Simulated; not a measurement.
Species: Er2+. Configuration: [Kr] 4d10 4f12 5s1 5p6 6s1 (not the ground configuration).

Method: scalar-relativistic Kohn-Sham, LDA (Slater exchange, Perdew-Wang correlation), spin-polarised, spherical densities, finite nucleus; open shells are filled with parallel spins first (spin-orbit coupling, left out, can overturn this in heavy ions); Fermi nuclear charge, rms radius 5.2516 fm; computed with a radial shooting solver on a logarithmic mesh with Libxc functionals.

Energy parts (hartree):
| part | energy |
|---|---|
| total | -13074.1915 |
| kinetic | 14168.0325 |
| electron-nucleus | -32042.5676 |
| Hartree | 5069.0892 |
| exchange-correlation | -268.7456 |

Orbitals (lengths in bohr, moments of r in powers of bohr; r(90%) holds 90 % of the orbital's charge):
| orbital | occ. | eigenvalue (hartree) | <1/r> | <r> | r(90%) |
|---|---|---|---|---|---|
| 1s up | 1 | -2106.920 | 77.48 | 0.02039 | 0.0370 |
| 1s down | 1 | -2106.914 | 77.48 | 0.02039 | 0.0370 |
| 2s up | 1 | -354.6584 | 18.04 | 0.08652 | 0.134 |
| 2s down | 1 | -354.6536 | 18.04 | 0.08652 | 0.134 |
| 2p up | 3 | -313.9608 | 16.67 | 0.07674 | 0.125 |
| 2p down | 3 | -313.9565 | 16.67 | 0.07674 | 0.125 |
| 3s up | 1 | -80.04512 | 6.649 | 0.2256 | 0.331 |
| 3s down | 1 | -80.00966 | 6.651 | 0.2256 | 0.331 |
| 3p up | 3 | -67.66013 | 6.215 | 0.2247 | 0.336 |
| 3p down | 3 | -67.62481 | 6.217 | 0.2246 | 0.336 |
| 3d up | 5 | -52.10695 | 5.894 | 0.2039 | 0.317 |
| 3d down | 5 | -52.07876 | 5.895 | 0.2038 | 0.317 |
| 4s up | 1 | -16.41436 | 2.811 | 0.5087 | 0.731 |
| 4s down | 1 | -16.34342 | 2.811 | 0.5086 | 0.731 |
| 4p up | 3 | -12.33999 | 2.571 | 0.5397 | 0.786 |
| 4p down | 3 | -12.26918 | 2.571 | 0.5396 | 0.786 |
| 4d up | 5 | -6.87716 | 2.269 | 0.5846 | 0.880 |
| 4d down | 5 | -6.80553 | 2.269 | 0.5844 | 0.879 |
| 5s up | 1 | -2.70019 | 1.075 | 1.235 | 1.78 |
| 5s down | 0 | -2.63453 | 1.070 | 1.240 | 1.79 |
| 5p up | 3 | -1.73238 | 0.9023 | 1.447 | 2.12 |
| 5p down | 3 | -1.67583 | 0.8956 | 1.456 | 2.13 |
| 4f up | 7 | -0.92265 | 1.672 | 0.7931 | 1.37 |
| 4f down | 5 | -0.85065 | 1.666 | 0.7990 | 1.39 |
| 6s up | 1 | -0.65229 | 0.4058 | 3.122 | 4.46 |
| 6s down | 0 | -0.61165 | 0.4023 | 3.161 | 4.54 |

The highest occupied level is 6s up at -17.750 eV. The configuration is held as typed, so some empty levels lie below it. The electron density at the nucleus is 9.155e+05 e/bohr^3 (large components only). Summed over all electrons, <r^2> = 44.57 bohr^2, which gives a Langevin (diamagnetic) susceptibility term of -35.3 x 10^-6 cm^3/mol. Spin moment in Bohr magnetons: 4. The spin density at the nucleus is 500.4 e/bohr^3 (1s 1.6, 2s -0.2, 3s -5.6, 4s 0.7, 5s 440.5, 6s 63.4). The density falls to 0.001 e/bohr^3 at r = 4.11 bohr.

Timing: the run behind this took 0.36 s (wall time) on one thread (processor not recorded).
